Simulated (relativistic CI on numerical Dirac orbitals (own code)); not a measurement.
## Calculated levels, Mt108+

These numbers are calculated, not measured: Dirac equation for one electron, model QED (radiative potential, 1s self-energy scaled to tabulated hydrogen-like ionisation energies) (own radial code, finite nucleus).

Configurations in the expansion: 1s, 2s, 2p, 3s, 3p, 3d, 4s, 4p, 4d, 4f, 5s, 5p, 5d, 5f, 5g, 6s, 6p, 6d. Levels of other configurations are missing.

The lowest level is 1s 2S_1/2, with 100 % of that term; Hund's rules for 1s give 2S with J = 1/2, in agreement.

| No. | Configuration | Term | J | E (Ry) | % | Landé g | Lifetime (s) |
| --- | --- | --- | --- | --- | --- | --- | --- |
| 1 | 1s | 2S | 1/2 | 0.0 | 100 | 1.485 |  |
| 2 | 2p | 2P° | 1/2 | 10775.7 | 100 | 0.528 | 1.07e-17 |
| 3 | 2s | 2S | 1/2 | 10796.9 | 100 | 1.865 |  |
| 4 | 2p | 2P° | 3/2 | 11574.3 | 100 | 1.246 | 1.38e-17 |
| 5 | 3p | 2P° | 1/2 | 13036.6 | 100 | 0.608 | 4.20e-17 |
| 6 | 3s | 2S | 1/2 | 13042.8 | 100 | 1.944 | 3.11e-16 |
| 7 | 3d | 2D | 3/2 | 13274.2 | 100 | 0.760 | 8.21e-17 |
| 8 | 3p | 2P° | 3/2 | 13274.7 | 100 | 1.294 | 4.27e-17 |
| 9 | 3d | 2D | 5/2 | 13326.4 | 100 | 1.164 | 1.04e-16 |
| 10 | 4p | 2P° | 1/2 | 13789.7 | 100 | 0.635 | 1.05e-16 |
| 11 | 4s | 2S | 1/2 | 13792.2 | 100 | 1.971 | 5.25e-16 |
| 12 | 4d | 2D | 3/2 | 13887.8 | 100 | 0.777 | 1.83e-16 |
| 13 | 4p | 2P° | 3/2 | 13888.0 | 100 | 1.312 | 9.77e-17 |
| 14 | 4f | 2F° | 5/2 | 13910.1 | 100 | 0.836 | 4.54e-16 |
| 15 | 4d | 2D | 5/2 | 13910.2 | 100 | 1.180 | 2.36e-16 |
| 16 | 4f | 2F° | 7/2 | 13920.4 | 100 | 1.123 | 4.92e-16 |
| 17 | 5p | 2P° | 1/2 | 14123.1 | 100 | 0.646 | 2.11e-16 |
| 18 | 5s | 2S | 1/2 | 14124.4 | 100 | 1.983 | 8.98e-16 |
| 19 | 5d | 2D | 3/2 | 14172.4 | 100 | 0.785 | 3.47e-16 |
| 20 | 5p | 2P° | 3/2 | 14172.5 | 100 | 1.320 | 1.88e-16 |
| 21 | 5f | 2F° | 5/2 | 14183.8 | 100 | 0.843 | 8.58e-16 |
| 22 | 5d | 2D | 5/2 | 14183.8 | 100 | 1.187 | 4.48e-16 |
| 23 | 5g | 2G | 7/2 | 14189.1 | 100 | 0.876 | 1.56e-15 |
| 24 | 5f | 2F° | 7/2 | 14189.1 | 100 | 1.130 | 9.34e-16 |
| 25 | 5g | 2G | 9/2 | 14192.2 | 100 | 1.099 | 1.62e-15 |
| 26 | 6p | 2P° | 1/2 | 14298.3 | 100 | 0.653 | 3.73e-16 |
| 27 | 6s | 2S | 1/2 | 14299.0 | 100 | 1.989 | 1.46e-15 |
| 28 | 6d | 2D | 3/2 | 14326.3 | 100 | 0.790 | 5.90e-16 |
| 29 | 6p | 2P° | 3/2 | 14326.4 | 100 | 1.324 | 3.22e-16 |
| 30 | 6d | 2D | 5/2 | 14332.9 | 100 | 1.191 | 7.61e-16 |

Energies count from the lowest computed level; ° marks odd parity; lifetimes are radiative, by E1, M1, E2, M2 decay to levels of this space only; some are left blank where a channel outside the calculation adds to the decay or the decay crosses a small, uncertain gap.

Timing: a run of the calculation behind this needed 1.4 s on one thread (processor not recorded).
